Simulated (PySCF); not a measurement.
# Electron correlation in Co (cobalt, neutral)

[Ar] 3d6 4s2 4p1, one real determinant (an excited configuration). Computed with PySCF 2.14 in aug-cc-pVTZ (8s7p5d3f2g, 93 functions), with no relativity, point nucleus. Frozen: [Ar]; 9 electrons correlated.

| level | correlation energy (mhartree) |
| --- | --- |
| CCSD | -214.39 |
| (T) | -23.48 |
| CCSD(T) | -237.87 |

Diagnostics: T1 = 0.047, D1 = 0.1881, largest double amplitude 0.241.

The real determinant used has ⟨L²⟩ near 8 against 12 for a pure F term, so it mixes terms. T1 exceeds 0.03, a sign that the reference determinant is poor. A double-excitation amplitude exceeds 0.15, a sign of near-degeneracy.

Cost of the coupled-cluster step: roughly 40 core-seconds, for 9 correlated electrons.

The reference is one real determinant that mixes LS terms of this configuration.
